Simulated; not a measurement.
The numbers below are computed, except where a source is named.
Question: Rn2+, 84 electrons, occupied as [Hg] 6p4. Code: a radial shooting solver on a logarithmic mesh with Libxc functionals. Model: scalar-relativistic Kohn-Sham, PBEsol, spin-unpolarised, spherical densities, finite nucleus; Fermi nuclear charge, rms radius 5.6915 fm. Some entries of the table are withheld. Estimate them.

orbital  occ.  eigenvalue (hartree)  <r^2> (bohr^2)
1s          2             -3621.251       0.0003155
2s          2                   (1)        0.004755
2p          6             -560.1925        0.004120
3s          2             -162.4499             (2)
3p          6             -134.1818         0.03197
3d         10             -107.0155         0.02652
4s          2             -39.27174          0.1436
4p          6             -30.01098          0.1655
4d         10             -19.81606             (3)
4f         14              -8.70163             (4)
5s          2              -8.13559          0.6609
5p          6              -5.42698          0.8513
5d         10              -2.42813           1.316
6s          2              -1.49175           3.645
6p          4              -0.91931           5.639

Answer: 
(1) 2s eigenvalue (hartree): -660.1110
(2) 3s <r^2> (bohr^2): 0.03050
(3) 4d <r^2> (bohr^2): 0.1833
(4) 4f <r^2> (bohr^2): 0.1963

Run time: the run behind this took 0.16 s (wall time) on one thread (processor not recorded).
